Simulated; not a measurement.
# Nudged elastic band run: CH$_{7}$BClN

The input (input.yaml):

```yaml
crystal:
  periodic: [false, false, false]
  atoms:
    - { symbol: B, position_ang: [-0.324716, 0.20619, -0.279997] }
    - { symbol: H, position_ang: [-0.610184, 0.645518, 0.816039] }
    - { symbol: "N", position_ang: [1.012775, 0.262455, -0.658528] }
    - { symbol: H, position_ang: [1.746158, 0.644738, -0.078256] }
    - { symbol: H, position_ang: [1.341848, -0.078537, -1.550646] }
    - { symbol: C, position_ang: [-1.458779, -0.390953, -1.189878] }
    - { symbol: H, position_ang: [-1.960297, -1.22319, -0.678257] }
    - { symbol: H, position_ang: [-2.239286, 0.358954, -1.373326] }
    - { symbol: H, position_ang: [-1.106876, -0.757049, -2.161963] }
    - { symbol: Cl, position_ang: [1.624904, 1.854779, 2.495107] }
    - { symbol: H, position_ang: [0.552453, 1.400395, 1.928704] }
basis:
  gaussian: { orbitals: "6-31G*" }
hamiltonian:
  xc: pbe0
neb:
  order_check: false
  images: 9
  f_tol: 0.05
  max_iterations: 49
  final_atoms:
    - { symbol: B, position_ang: [0.22912691, 0.54852004, -0.78658528] }
    - { symbol: H, position_ang: [-0.75972128, 0.66961961, 3.11888266] }
    - { symbol: "N", position_ang: [1.40418165, -0.196113, -0.83410523] }
    - { symbol: H, position_ang: [1.41385316, -1.16924958, -1.09937205] }
    - { symbol: H, position_ang: [2.31029401, 0.1838225, -0.6041733] }
    - { symbol: C, position_ang: [-1.18962702, -0.02423016, -1.1346288] }
    - { symbol: H, position_ang: [-1.16746929, -1.07945178, -1.4288801] }
    - { symbol: H, position_ang: [-1.86460102, 0.07554612, -0.27596078] }
    - { symbol: H, position_ang: [-1.64688143, 0.54775726, -1.95092735] }
    - { symbol: Cl, position_ang: [0.38178039, 2.26784312, -0.28959225] }
    - { symbol: H, position_ang: [-0.53293607, 1.09923588, 2.55434148] }
  initial_path:
    images:
      - { positions_ang: [[-0.324716, 0.20619, -0.279997], [-0.610184, 0.645518, 0.816039], [1.012775, 0.262455, -0.658528], [1.746158, 0.644738, -0.078256], [1.341848, -0.078537, -1.550646], [-1.458779, -0.390953, -1.189878], [-1.960297, -1.22319, -0.678257], [-2.239286, 0.358954, -1.373326], [-1.106876, -0.757049, -2.161963], [1.624904, 1.854779, 2.495107], [0.552453, 1.400395, 1.928704]] }
      - { positions_ang: [[-0.26191963, 0.16996321, -0.21815834], [-0.51290617, 0.54559374, 0.96488704], [1.08706925, 0.21233909, -0.65607573], [1.77595635, 0.33462737, -0.2204803], [1.43895224, 0.12128114, -1.4335333], [-1.43367285, -0.33013978, -1.12475982], [-1.9444091, -1.18171681, -0.66278027], [-2.18825263, 0.44557695, -1.23356932], [-1.09623008, -0.62857357, -2.11718986], [1.29490302, 1.90818897, 2.10562849], [0.41850961, 1.32615968, 1.86503041]] }
      - { positions_ang: [[-0.19912326, 0.13373642, -0.15631968], [-0.41562834, 0.44566948, 1.11373507], [1.1613635, 0.16222319, -0.65362347], [1.80575471, 0.02451674, -0.3627046], [1.53605648, 0.32109928, -1.3164206], [-1.40856671, -0.26932656, -1.05964163], [-1.92852121, -1.14024362, -0.64730353], [-2.13721927, 0.53219989, -1.09381264], [-1.08558416, -0.50009813, -2.07241672], [0.96490203, 1.96159895, 1.71614999], [0.28456622, 1.25192436, 1.80135682]] }
      - { positions_ang: [[-0.1363269, 0.09750964, -0.09448102], [-0.31835052, 0.34574523, 1.26258311], [1.23565775, 0.11210728, -0.6511712], [1.83555306, -0.28559389, -0.5049289], [1.63316073, 0.52091742, -1.1993079], [-1.38346056, -0.20851334, -0.99452345], [-1.91263331, -1.09877043, -0.6318268], [-2.0861859, 0.61882284, -0.95405597], [-1.07493823, -0.3716227, -2.02764359], [0.63490105, 2.01500892, 1.32667148], [0.15062283, 1.17768904, 1.73768324]] }
      - { positions_ang: [[-0.07353053, 0.06128285, -0.03264236], [-0.22107269, 0.24582097, 1.41143115], [1.309952, 0.06199138, -0.64871893], [1.86535142, -0.59570453, -0.6471532], [1.73026497, 0.72073556, -1.0821952], [-1.35835442, -0.14770012, -0.92940527], [-1.89674541, -1.05729725, -0.61635007], [-2.03515253, 0.70544579, -0.81429929], [-1.06429231, -0.24314726, -1.98287045], [0.30490007, 2.06841889, 0.93719297], [0.01667944, 1.10345372, 1.67400965]] }
      - { positions_ang: [[-0.01073416, 0.02505606, 0.0291963], [-0.12379486, 0.14589671, 1.56027919], [1.38424625, 0.01187547, -0.64626667], [1.89514977, -0.90581516, -0.78937751], [1.82736921, 0.9205537, -0.9650825], [-1.33324827, -0.0868869, -0.86428708], [-1.88085752, -1.01582406, -0.60087333], [-1.98411917, 0.79206874, -0.67454261], [-1.05364639, -0.11467183, -1.93809731], [-0.02510091, 2.12182887, 0.54771447], [-0.11726396, 1.0292184, 1.61033606]] }
      - { positions_ang: [[0.03723806, 0.12974885, -0.13396002], [-0.25098014, 0.25064129, 1.87199988], [1.38823333, -0.02972222, -0.68383438], [1.79889045, -0.95850204, -0.85137641], [1.92395417, 0.77320746, -0.89290066], [-1.30452402, -0.07435555, -0.91835542], [-1.73817987, -1.0285496, -0.76647469], [-1.96021554, 0.64876421, -0.59482625], [-1.1722934, 0.01781399, -1.94066332], [0.05627535, 2.15103172, 0.38025312], [-0.20039838, 1.0432219, 1.79913714]] }
      - { positions_ang: [[0.08521027, 0.23444165, -0.29711633], [-0.37816543, 0.35538587, 2.18372057], [1.39222041, -0.07131992, -0.72140209], [1.70263113, -1.01118893, -0.91337532], [2.02053913, 0.62586122, -0.82071882], [-1.27579977, -0.0618242, -0.97242377], [-1.59550223, -1.04127515, -0.93207604], [-1.93631191, 0.50545969, -0.51510988], [-1.29094041, 0.15029981, -1.94322933], [0.13765161, 2.18023457, 0.21279178], [-0.2835328, 1.0572254, 1.98793823]] }
      - { positions_ang: [[0.13318248, 0.33913445, -0.46027265], [-0.50535071, 0.46013045, 2.49544127], [1.39620749, -0.11291761, -0.75896981], [1.6063718, -1.06387581, -0.97537423], [2.11712409, 0.47851498, -0.74853698], [-1.24707552, -0.04929285, -1.02649211], [-1.45282458, -1.05400069, -1.09767739], [-1.91240828, 0.36215517, -0.43539351], [-1.40958741, 0.28278562, -1.94579534], [0.21902787, 2.20943742, 0.04533044], [-0.36666722, 1.07122889, 2.17673931]] }
      - { positions_ang: [[0.1811547, 0.44382724, -0.62342897], [-0.632536, 0.56487503, 2.80716196], [1.40019457, -0.15451531, -0.79653752], [1.51011248, -1.1165627, -1.03737314], [2.21370905, 0.33116874, -0.67635514], [-1.21835127, -0.03676151, -1.08056045], [-1.31014694, -1.06672624, -1.26327874], [-1.88850465, 0.21885064, -0.35567714], [-1.52823442, 0.41527144, -1.94836134], [0.30040413, 2.23864027, -0.1221309], [-0.44980165, 1.08523239, 2.3655404]] }
      - { positions_ang: [[0.22912691, 0.54852004, -0.78658528], [-0.75972128, 0.66961961, 3.11888266], [1.40418165, -0.196113, -0.83410523], [1.41385316, -1.16924958, -1.09937205], [2.31029401, 0.1838225, -0.6041733], [-1.18962702, -0.02423016, -1.1346288], [-1.16746929, -1.07945178, -1.4288801], [-1.86460102, 0.07554612, -0.27596078], [-1.64688143, 0.54775726, -1.95092735], [0.38178039, 2.26784312, -0.28959225], [-0.53293607, 1.09923588, 2.55434148]] }
```

Run as:

```bash
$ dft run input.yaml --threads 1 --pin off --max-ram 2048MiB --backend cpu --events-out ev --progress --plain --runs-dir out
```

Output, in part (warnings, iteration lines, the closing report on the highest movable image, with atoms numbered from 0):

```
NEB end point (image 0): max|allowed force component| = 1.337e-2 eV/Å (the criterion of neb.relax_end_points is 1.000e-2)
NEB end point (image 10): max|allowed force component| = 2.238e-2 eV/Å (the criterion of neb.relax_end_points is 1.000e-2)
NEB iter   1: max|band force component| = 4.147e1 eV/Å  barrier→ = 11.0788 eV  barrier← = 11.8446 eV  Δτ_max = 0.2000 Å  (280 SCF iters)
NEB iter   2: max|band force component| = 7.055e0 eV/Å  barrier→ = 2.9344 eV  barrier← = 3.7002 eV  Δτ_max = 0.2000 Å  (253 SCF iters)
NEB iter   3: max|band force component| = 4.255e0 eV/Å  barrier→ = 1.7723 eV  barrier← = 2.5381 eV  Δτ_max = 0.1933 Å  (246 SCF iters)
NEB iter   4: max|band force component| = 1.649e0 eV/Å  barrier→ = 1.6609 eV  barrier← = 2.4267 eV  Δτ_max = 0.1986 Å  (241 SCF iters)
NEB iter   5: max|band force component| = 2.860e0 eV/Å  barrier→ = 1.5562 eV  barrier← = 2.3220 eV  Δτ_max = 0.0997 Å  (240 SCF iters)
NEB iter   6: max|band force component| = 5.274e0 eV/Å  barrier→ = 1.5389 eV  barrier← = 2.3047 eV  Δτ_max = 0.0506 Å  (241 SCF iters)
NEB iter   7: max|band force component| = 2.065e0 eV/Å  barrier→ = 1.5293 eV  barrier← = 2.2951 eV  Δτ_max = 0.1001 Å  (229 SCF iters)
NEB iter   8: max|band force component| = 7.695e-1 eV/Å  barrier→ = 1.4879 eV  barrier← = 2.2537 eV  Δτ_max = 0.1981 Å  (235 SCF iters)
NEB iter   9: max|band force component| = 1.161e0 eV/Å  barrier→ = 1.3926 eV  barrier← = 2.1584 eV  Δτ_max = 0.1002 Å  (237 SCF iters)
NEB iter  10: max|band force component| = 4.669e-1 eV/Å  barrier→ = 1.3895 eV  barrier← = 2.1553 eV  CI = image 5  Δτ_max = 0.1996 Å  (232 SCF iters)
NEB iter  11: max|band force component| = 2.864e0 eV/Å  barrier→ = 1.3179 eV  barrier← = 2.0837 eV  CI = image 5  Δτ_max = 0.1002 Å  (238 SCF iters)
NEB iter  12: max|band force component| = 8.243e-1 eV/Å  barrier→ = 1.2853 eV  barrier← = 2.0511 eV  CI = image 5  Δτ_max = 0.1967 Å  (230 SCF iters)
NEB iter  13: max|band force component| = 7.445e-1 eV/Å  barrier→ = 1.2269 eV  barrier← = 1.9927 eV  CI = image 5  Δτ_max = 0.1988 Å  (232 SCF iters)
NEB iter  14: max|band force component| = 1.197e0 eV/Å  barrier→ = 1.1980 eV  barrier← = 1.9638 eV  CI = image 5  Δτ_max = 0.1005 Å  (234 SCF iters)
NEB iter  15: max|band force component| = 1.110e0 eV/Å  barrier→ = 1.1936 eV  barrier← = 1.9594 eV  CI = image 5  Δτ_max = 0.1001 Å  (228 SCF iters)
NEB iter  16: max|band force component| = 7.725e-1 eV/Å  barrier→ = 1.1930 eV  barrier← = 1.9588 eV  CI = image 5  Δτ_max = 0.1976 Å  (228 SCF iters)
NEB iter  17: max|band force component| = 1.041e0 eV/Å  barrier→ = 1.1928 eV  barrier← = 1.9586 eV  CI = image 5  Δτ_max = 0.1965 Å  (231 SCF iters)
NEB iter  18: max|band force component| = 8.168e-1 eV/Å  barrier→ = 1.1926 eV  barrier← = 1.9584 eV  CI = image 5  Δτ_max = 0.1952 Å  (220 SCF iters)
NEB iter  19: max|band force component| = 1.369e0 eV/Å  barrier→ = 1.1924 eV  barrier← = 1.9582 eV  CI = image 5  Δτ_max = 0.0995 Å  (214 SCF iters)
NEB iter  20: max|band force component| = 1.468e0 eV/Å  barrier→ = 1.1922 eV  barrier← = 1.9580 eV  CI = image 5  Δτ_max = 0.0504 Å  (219 SCF iters)
NEB iter  21: max|band force component| = 9.164e-1 eV/Å  barrier→ = 1.1921 eV  barrier← = 1.9579 eV  CI = image 5  Δτ_max = 0.0501 Å  (201 SCF iters)
NEB iter  22: max|band force component| = 6.284e-1 eV/Å  barrier→ = 1.1920 eV  barrier← = 1.9578 eV  CI = image 5  Δτ_max = 0.1001 Å  (217 SCF iters)
NEB iter  23: max|band force component| = 3.826e-1 eV/Å  barrier→ = 1.1920 eV  barrier← = 1.9578 eV  CI = image 5  Δτ_max = 0.0995 Å  (212 SCF iters)
NEB iter  24: max|band force component| = 3.626e-1 eV/Å  barrier→ = 1.1920 eV  barrier← = 1.9578 eV  CI = image 5  Δτ_max = 0.1000 Å  (206 SCF iters)
NEB iter  25: max|band force component| = 4.531e-1 eV/Å  barrier→ = 1.1920 eV  barrier← = 1.9578 eV  CI = image 5  Δτ_max = 0.0499 Å  (205 SCF iters)
NEB iter  26: max|band force component| = 3.241e-1 eV/Å  barrier→ = 1.1920 eV  barrier← = 1.9578 eV  CI = image 5  Δτ_max = 0.0503 Å  (194 SCF iters)
NEB iter  27: max|band force component| = 1.460e-1 eV/Å  barrier→ = 1.1920 eV  barrier← = 1.9578 eV  CI = image 5  Δτ_max = 0.0986 Å  (200 SCF iters)
NEB iter  28: max|band force component| = 2.708e-1 eV/Å  barrier→ = 1.1920 eV  barrier← = 1.9578 eV  CI = image 5  Δτ_max = 0.0506 Å  (196 SCF iters)
NEB iter  29: max|band force component| = 1.495e-1 eV/Å  barrier→ = 1.1920 eV  barrier← = 1.9578 eV  CI = image 5  Δτ_max = 0.0508 Å  (187 SCF iters)
NEB iter  30: max|band force component| = 9.282e-2 eV/Å  barrier→ = 1.1920 eV  barrier← = 1.9578 eV  CI = image 5  Δτ_max = 0.0509 Å  (188 SCF iters)
NEB iter  31: max|band force component| = 1.334e-1 eV/Å  barrier→ = 1.1920 eV  barrier← = 1.9578 eV  CI = image 5  Δτ_max = 0.0253 Å  (187 SCF iters)
NEB iter  32: max|band force component| = 6.271e-2 eV/Å  barrier→ = 1.1920 eV  barrier← = 1.9578 eV  CI = image 5  Δτ_max = 0.0510 Å  (181 SCF iters)
NEB iter  33: max|band force component| = 9.222e-2 eV/Å  barrier→ = 1.1920 eV  barrier← = 1.9578 eV  CI = image 5  Δτ_max = 0.0252 Å  (184 SCF iters)
NEB iter  34: max|band force component| = 5.148e-2 eV/Å  barrier→ = 1.1920 eV  barrier← = 1.9578 eV  CI = image 5  Δτ_max = 0.0253 Å  (181 SCF iters)
NEB iter  35: max|band force component| = 4.723e-2 eV/Å  barrier→ = 1.1920 eV  barrier← = 1.9578 eV  CI = image 5  Δτ_max = 0.0000 Å  (415 SCF iters)
Total energy: -15831.38565714 eV, -581.7926920012 hartree
Atom 0 at     0.027648     0.222392    -0.057277 Å, force     0.000004     0.000032    -0.000009 eV/Å
Atom 1 at    -0.127143    -0.140671     1.229219 Å, force    -0.000005    -0.000022     0.000055 eV/Å
Atom 2 at     1.310943    -0.199521    -0.465417 Å, force     0.000002     0.000001    -0.000035 eV/Å
Atom 3 at     2.132742     0.003914     0.084508 Å, force    -0.000012     0.000003     0.000009 eV/Å
Atom 4 at     1.511474    -0.197836    -1.455339 Å, force     0.000009    -0.000005     0.000011 eV/Å
Atom 5 at    -1.313799     0.051536    -0.848153 Å, force    -0.000002     0.000004     0.000002 eV/Å
Atom 6 at    -1.507454    -1.007706    -1.057338 Å, force    -0.000002    -0.000003     0.000001 eV/Å
Atom 7 at    -2.173734     0.460350    -0.311568 Å, force     0.000002     0.000002    -0.000001 eV/Å
Atom 8 at    -1.252504     0.577172    -1.808036 Å, force     0.000001    -0.000004    -0.000002 eV/Å
Atom 9 at     0.024858     2.373232     0.688368 Å, force    -0.000002    -0.000020     0.000010 eV/Å
Atom 10 at    -0.055031     0.780439     1.270033 Å, force     0.000004     0.000012    -0.000042 eV/Å
Dipole moment:     0.210307    -0.614394    -0.149880 e Å
```

The forces met the threshold. The profile has 2 maxima (images 5, 8) with wells between them (image 6): this band takes more than one step, which may be the mechanism or a detour left from its start path. A structure lower than the last end lies on the path between it and the top, so the climb from that side starts below the end, which may itself be a saddle point or a shallow side well. Neighbouring images differ by up to 1.8 eV, so the band resolves the path poorly. A vibrational analysis at the climbing image gives one clearly imaginary mode, 752i cm⁻¹: a first-order saddle point. The orbitals stay closed-shell, which can raise the energy where a bond breaks towards radicals; this wasn't checked here.

Final band (atoms are numbered from 1 in the order of the input):

| image | path coordinate (Å) | energy (kJ/mol) | B1–H2 (Å) | Cl10–H11 (Å) | B1–Cl10 (Å) |
| --- | --- | --- | --- | --- | --- |
| 0 | 0.00 | 0.0 | 1.21 | 1.30 | 3.77 |
| 1 | 1.01 | 0.8 | 1.21 | 1.29 | 3.76 |
| 2 | 2.03 | 2.3 | 1.21 | 1.29 | 3.76 |
| 3 | 3.04 | 3.9 | 1.21 | 1.29 | 3.59 |
| 4 | 4.06 | 14.7 | 1.22 | 1.30 | 3.10 |
| 5 | 5.07 | 115.0 | 1.35 | 1.70 | 2.28 |
| 6 | 6.79 | -62.0 | 2.61 | 2.66 | 1.80 |
| 7 | 8.50 | -34.0 | 3.42 | 3.80 | 1.79 |
| 8 | 10.22 | -24.2 | 3.47 | 4.21 | 1.79 |
| 9 | 11.94 | -74.5 | 3.74 | 3.87 | 1.79 |
| 10 | 13.65 | -73.9 | 4.03 | 3.21 | 1.80 |

Time of the run: 17 min on 1 thread of Arm Neoverse V1, on a shared host, peak memory 0.15 GiB.
